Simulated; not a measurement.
Computed with an electronic-structure code on PBE0-D4/def2-TZVP structures; ΔE is electronic, products minus reactants. CCSD(T)/CBS is the MP2 limit (def2-TZVPP, def2-QZVPP) plus CCSD(T) − MP2 in def2-TZVPP, frozen cores. This one scheme is used for every species, atoms too. Functionals use def2-TZVPP. B3LYP here is the variant with VWN-RPA as its local correlation; programs differ in this. HSE06 is defined as in plane-wave codes. No spin–orbit coupling; open shells (•) take unrestricted orbitals. Spin–orbit coupling would lower the free atoms: a little for B, C, O. One conformer a species, not always the lowest.

`BN=CO` → B• + C• + 4 H• + N• + O•  (atomization)

| level | ΔE (kJ/mol) | difference from CCSD(T)/CBS |
| --- | --- | --- |
| LDA (SPW92) | 3685.7 | 551.7 |
| PBE-D4 | 3271.3 | 137.3 |
| revPBE-D4 | 3174.2 | 40.2 |
| BLYP-D4 | 3203.7 | 69.7 |
| r2SCAN-D4 | 3169.8 | 35.8 |
| B97M-V | 3161.1 | 27.1 |
| PBE0-D4 | 3172.3 | 38.3 |
| B3LYP-D4 | 3177.6 | 43.6 |
| r2SCAN0-D4 | 3093.2 | -40.8 |
| BHLYP-D4 | 3041.1 | -92.9 |
| CAM-B3LYP-D4 | 3186.5 | 52.5 |
| ωB97X-V | 3157.6 | 23.6 |
| ωB97M-V | 3169.6 | 35.6 |
| B2PLYP | 3137.0 | 3.0 |
| PBE-QIDH | 3121.7 | -12.3 |
| PBE | 3261.0 | 127.0 |
| revPBE | 3137.2 | 3.2 |
| BLYP | 3180.4 | 46.4 |
| r2SCAN | 3167.3 | 33.3 |
| PBE0 | 3163.8 | 29.8 |
| B3LYP | 3161.2 | 27.2 |
| r2SCAN0 | 3090.3 | -43.7 |
| HSE06 | 3168.1 | 34.1 |
| BHLYP | 3029.9 | -104.1 |
| CAM-B3LYP | 3178.1 | 44.1 |
| LC-ωPBE | 3153.1 | 19.1 |
| HF/def2-SVP | 2239.2 | -894.8 |
| MP2/def2-SVP | 3040.8 | -93.2 |
| CCSD/def2-SVP | 2937.4 | -196.6 |
| CCSD(T)/def2-SVP | 2978.7 | -155.3 |
| HF/def2-TZVPP | 2199.6 | -934.4 |
| MP2/def2-TZVPP | 3124.3 | -9.7 |
| SCS-MP2/def2-TZVPP | 3106.3 | -27.7 |
| CCSD/def2-TZVPP | 2987.6 | -146.4 |
| CCSD(T)/def2-TZVPP | 3046.1 | -87.9 |
| HF/def2-QZVPP | 2204.2 | -929.8 |
| MP2/def2-QZVPP | 3176.4 | 42.4 |
| HF/CBS(def2) | 2204.9 | -929.1 |
| MP2/CBS(def2) | 3212.2 | 78.2 |
| CCSD/CBS(def2) | 3075.5 | -58.5 |
| CCSD(T)/CBS | 3134.0 | 0 |

Largest T1 diagnostic among the species: 0.015.

From PBE to PBE0 (25 % exact exchange), in def2-TZVPP and without D4, ΔE moves by −97.2 kJ/mol: exact exchange takes away binding that semilocal exchange gives to molecules. In def2-TZVPP, CCSD(T) changes the Hartree–Fock value by +846.5 kJ/mol (the triples alone add +58.5 kJ/mol) and MP2 changes it by +924.8 kJ/mol; breaking electron pairs costs correlation energy, which Hartree–Fock lacks.

For atomizations the MP2-based limit and the directly extrapolated one differ by several kJ/mol either way, and by 10 to 25 for some Ge, Se and Sn compounds, so smaller differences from it don't rank the levels.

Wall-clock times of runs on species here (8 atoms): revPBE-D4/def2-TZVPP single point, 2.5 s; LC-wPBE/def2-TZVPP single point, 3.3 s; CAM-B3LYP-D4/def2-TZVPP single point, 3.9 s; r2SCAN0-D4/def2-TZVPP single point, 6.5 s; MP2/def2-QZVPP single point, 22 s; PBE0-D4/def2-TZVP vibrational analysis, 2 min. They ran on 2 threads of Arm Neoverse N1. The hosts were shared, and the program was a development build.
